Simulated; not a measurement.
Task: The mean radii <r> (bohr) of the occupied orbitals of an atom or ion are listed with their occupations. Calculated with a radial shooting solver on a logarithmic mesh with Libxc functionals: Dirac Kohn-Sham, PBE, spin-unpolarised, spherical densities, point nucleus.

orbital      occ.      <r>
1s1/2           2  0.01479
2s1/2           2  0.06132
2p1/2           2  0.05000
2p3/2           4  0.05950
3s1/2           2   0.1569
3p1/2           2   0.1476
3p3/2           4   0.1636
3d3/2           4   0.1411
3d5/2           6   0.1459
4s1/2           2   0.3105
4p1/2    0.333333   0.3051
4p3/2    0.666667   0.3277

Name the element and its charge. Open shells, if any, are shared by 2j + 1.

Result: Z = 87, francium, charge +56: Fr56+ in [Ar] 3d10 4s2 4p1. The 1s radius gives Z: for a bare nucleus <r> = (2 gamma + 1)/(2Z) with gamma = sqrt(1 - (Z/c)^2), 0.01463 bohr for Z = 87, and screening makes it slightly larger (0.01479 here). The occupations add up to 31, and the charge is Z minus that.

Timing: the run behind this took 0.15 s (wall time) on one thread (processor not recorded).
